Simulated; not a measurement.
Values are calculated unless marked as measured or tabulated.
Species: a nucleus of charge 103.8 with 103 electrons. Configuration: [Rn] 5f14 6d1 7s2. Level of theory: scalar-relativistic Kohn-Sham, PBE, spin-polarised, spherical densities, finite nucleus; open shells are filled with parallel spins first (spin-orbit coupling, left out, can overturn this in heavy ions); Fermi nuclear charge, rms radius 5.95 fm (estimated from 0.836 A^(1/3) + 0.57 fm) (a radial shooting solver on a logarithmic mesh with Libxc functionals).

Radial electron density D(r) = 4 pi r^2 rho(r):

| r (bohr) | D(r) (e/bohr) | spin D(r) |
|---|---|---|
| 0.002337 | 98.68 | -0.0000230 |
| 0.003219 | 124.3 | -0.0000338 |
| 0.004397 | 145.5 | -0.0000534 |
| 0.006056 | 156.8 | -0.0000958 |
| 0.008273 | 153.1 | -0.000182 |
| 0.01139 | 139.7 | -0.000341 |
| 0.01556 | 136.2 | -0.000502 |
| 0.02143 | 162.3 | -0.000252 |
| 0.02928 | 202.3 | 0.00158 |
| 0.04001 | 207.3 | 0.00670 |
| 0.05509 | 173.2 | 0.0147 |
| 0.07526 | 180.3 | 0.0168 |
| 0.1036 | 208.4 | 0.00306 |
| 0.1416 | 159.2 | -0.00696 |
| 0.195 | 142.8 | 0.0149 |
| 0.2664 | 152.0 | 0.0174 |
| 0.3669 | 81.46 | 0.00129 |
| 0.5012 | 58.64 | 0.0493 |
| 0.6902 | 51.91 | 0.00418 |
| 0.9429 | 30.22 | -0.0156 |
| 1.299 | 15.56 | 0.250 |
| 1.774 | 6.286 | 0.477 |
| 2.424 | 2.276 | 0.414 |
| 3.338 | 0.9861 | 0.205 |
| 4.56 | 0.2948 | 0.0545 |
| 6.279 | 0.03529 | 0.00655 |
| 8.578 | 0.001367 | 0.000329 |

D(r) has 5 maxima, at r = 0.00656, 0.0352, 0.101, 0.240, 0.552 bohr, and minima at 0.0141, 0.0626, 0.174, 0.478 bohr, inside which lie 1.81, 10.69, 30.35, 63.13 electrons.

Timing: the calculation behind this took 0.51 s of wall time on one thread (processor not recorded).
